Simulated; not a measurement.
Q: Neutral americium, [Rn] 5f7 7s2. Method: non-relativistic Kohn-Sham, LDA (Slater exchange, Perdew-Wang correlation), spin-polarised, spherical densities, point nucleus; computed with a radial shooting solver on a logarithmic mesh with Libxc functionals. Every spin shell is full or empty, so the densities are truly spherical. Functionals are evaluated on that one density, not self-consistently. Rank these orbital-free kinetic functionals by their error against the exact value of the orbitals, and give that value: Thomas-Fermi, von Weizsacker, TF + vW/9, TF + vW/5, APBEK, revAPBEK, Perdew 92, Thakkar, LKT, PG1, Ernzerhof.

A: Exact: 27682.5 hartree. From best to worst, with 100 (|E| - |E exact|)/|E exact| (equal figures are ties): APBEK +0.06, revAPBEK +0.18, Ernzerhof -0.45, Perdew 92 -0.64, TF + vW/9 -0.64, Thakkar -0.82, TF + vW/5 +2.32, Thomas-Fermi -4.35, PG1 +11.61, LKT +14.92, von Weizsacker -66.61.

Cost: the run behind this took 0.37 s of wall time on one thread (processor not recorded).
